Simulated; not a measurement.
Results of a calculation; reference values are marked as such.
Ionisation ladder of iodine, from I44+ to I52+. Each ion is in the ground configuration listed by NIST, and IE = E(next ion) - E(this ion), with E = 0 for the bare nucleus. Level of theory: scalar-relativistic Kohn-Sham, exchange-only LDA, spin-polarised, spherical densities, point nucleus; open shells are filled with parallel spins first (spin-orbit coupling, left out, can overturn this in heavy ions) (a radial shooting solver on a logarithmic mesh with Libxc functionals).

species,configuration,E (hartree),"IE, Delta-SCF (eV)",-e(HOMO) (eV),HOMO,"IE, NIST (eV)",kind,error (eV)
I44+,[He] 2s2 2p5,-5064.52384,7656.9,7548.6,2p down,7563,theory,+93.9
I45+,[He] 2s2 2p4,-4783.13912,7874.7,7769.0,2p down,7811,theory,+63.7
I46+,[He] 2s2 2p3,-4493.74933,8174.1,8060.1,2p up,8044,theory,+130.1
I47+,[He] 2s2 2p2,-4193.35714,8405.0,8291.7,2p up,8601,theory,-196.0
I48+,[He] 2s2 2p1,-3884.47939,8631.9,8521.2,2p up,8867,theory,-235.1
I49+,[He] 2s2,-3567.26256,9200.3,9117.4,2s,9196,theory,+4.3
I50+,[He] 2s1,-3229.15657,9424.0,9339.7,2s up,9421.1,theory,+2.9
I51+,[He],-2882.83230,38747,38411,1s,38717.0,theory,+30.0
I52+,1s1,-1458.90456,39699,39358,1s up,39721.5,theory,-22.7

Reference values: NIST Atomic Spectra Database (exp. = measured, semi-emp. = semi-empirical, theory = theoretical value adopted there). The ionisation energy per charge of the ion left behind rises most, in proportion, at I51+ ([He]), from 184.78 to 745.14 eV. Open shells are spherical and high-spin; term and fine-structure splittings are not resolved. Spin-orbit splitting is averaged out at the scalar-relativistic level. Nuclear size, the Breit interaction and QED, all absent here, shift the 1s and 2s values of heavy ions.

Timing: 9 timed runs behind this took 0.03 to 0.08 s of wall time each (median 0.07 s), on one thread (processor not recorded).
